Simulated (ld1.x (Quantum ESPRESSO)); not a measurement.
Values are calculated unless marked as measured or tabulated.
## Hardness and transferability of assorted potentials

Generated with ld1.x 7.5 (TM, RRKJ, ultrasoft, PAW), atompaw 4.2 or ONCVPSP 4.0.1. The cutoff is in Ry: for ld1.x and atompaw files where the sum of valence levels is converged to 10 mRy in a Bessel basis, for ONCV files where the hardest occupied wave has 1 mHa per electron of residual kinetic energy. The error is the largest all-electron minus pseudo excitation energy over each file’s own test configurations (ionisations up to +4, promotions, holes and added fractions of an electron), all of which were solved. The labels leave out finer settings (local radius, basis sizes, second energies), which also bear on the numbers. Spin-polarised tests are not counted. The rows are a selection from randomly drawn settings: files with unsolved tests, undetermined cutoffs or missed reference levels are left out.

A true bound ghost makes a file unfit for plane-wave use even where its test errors are small: the radial tests pick states by their node count and pass the ghost by.

| element | potential | cutoff (Ry) | largest error (meV) | bound ghosts |
| --- | --- | --- | --- | --- |
| Mn | TM, PBEsol, scalar-relativistic, rc 2.15/2.75/1.45/2.70 (spdf), local s, core correction yes, reference 3d5 4s0 4p0 | 110 | -657 | none |
| Ge | ultrasoft, revPBE, scalar-relativistic, rc 1.85/2.05/1.75 (spd), local smoothed, core correction yes, reference 4s2 4p1 | 8 | -244 | none |
| I | TM semilocal, LDA (PZ), scalar-relativistic, rc 1.35/2.20 (sp), local p, core correction yes, reference 5s1 5p6 | 45 | -73 | none |
| Re | TM semilocal, PBE, scalar-relativistic, rc 2.15/2.70/1.80 (spd), local p, core correction no, reference 5d5 6s0 6p0 | 35 | +168 | none |
| Cm | TM, PBE, scalar-relativistic, rc 2.55/2.20/3.00/1.60 (spdf), local s, core correction no, reference 5f7 6p6 6d2 7s1 7p0 | 120 | -552 | none |

**Question.** Fill in the row for Sb: TM, PW91, scalar-relativistic, rc 1.30/1.90/0.86 (spd), local smoothed, core correction no, reference 4d10 5s1 5p4.

**Answer.** cutoff 200 Ry, largest error +233 meV, bound ghosts: p, s.

**Question.** Fill in the row for Po: TM, PW91, scalar-relativistic, rc 1.60/1.65/1.30 (spd), local smoothed, core correction no, reference 6s2 6p2.5.

**Answer.** cutoff 80 Ry, largest error +142 meV, bound ghosts: s, d, p.

**Question.** Fill in the row for B: TM, PBE, scalar-relativistic, rc 0.90/2.38 (sp), local smoothed, core correction yes, reference 2s1.5 2p0.

**Answer.** cutoff 80 Ry, largest error +111 meV, bound ghosts: none.

Timing: 8 timed runs behind this needed 0.64 to 3.5 s of wall time each (median 1.6 s), on one thread (processor not recorded).
